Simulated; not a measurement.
mer-Ir(salicylaldiminate)3 (C₂₁H₁₈IrN₃O₃), 46 atoms. Hardware: 4 threads of AMD EPYC 7R13 on a shared host and a share (37 GiB) of an NVIDIA H100 80GB HBM3.

In the def2 sets Ir takes a core potential; there is no spin–orbit coupling. Correlated methods freeze 27 core orbitals; core or outer-core shells of Ir are correlated, in sets that lack core-valence functions. Single mean-field runs in def2-SVP, def2-TZVP are fitted with def2-universal-jkfit.

Problem. How many basis functions does each of these runs have, and roughly what does it cost? LC-ωPBE/def2-TZVP, charge 0 singlet, energy, from earlier orbitals; PBE0-D4/def2-SVP, charge 0 singlet, energy, from earlier orbitals; PBE-D4/def2-SVP, charge 0 singlet, relaxation, 5 steps; PBE0-D4/def2-TZVP, charge 0 singlet, energy, from earlier orbitals; MP2/def2-SVP, charge 0 singlet, energy, from earlier orbitals; r2SCAN-D4/def2-TZVP, charge 0 singlet, energy, from earlier orbitals; PBE-D4/def2-TZVP, charge 0 singlet, energy and forces, from earlier orbitals; PBE-D4/def2-SVP, charge 0 singlet, energy, from earlier orbitals.

Solution. Other jobs shared the machine, so times can vary by a factor of up to 3.

```csv
run,functions,fitting or Cholesky vectors,wall time,peak host memory (GiB)
"PBE0-D4/def2-SVP, charge 0 singlet, energy, from earlier orbitals",500,2588,6 s,0.99
"PBE-D4/def2-SVP, charge 0 singlet, energy, from earlier orbitals",500,2588,6.5 s,0.99
"PBE0-D4/def2-TZVP, charge 0 singlet, energy, from earlier orbitals",985,2588,9 s,1.2
"LC-ωPBE/def2-TZVP, charge 0 singlet, energy, from earlier orbitals",985,2588,9 s,1.2
"PBE-D4/def2-TZVP, charge 0 singlet, energy and forces, from earlier orbitals",985,2588,10 s,1.2
"MP2/def2-SVP, charge 0 singlet, energy, from earlier orbitals",500,5135,11 s,1.3
"r2SCAN-D4/def2-TZVP, charge 0 singlet, energy, from earlier orbitals",985,2588,14 s,1.2
"PBE-D4/def2-SVP, charge 0 singlet, relaxation, 5 steps",500,2588,22 s,1.1
```
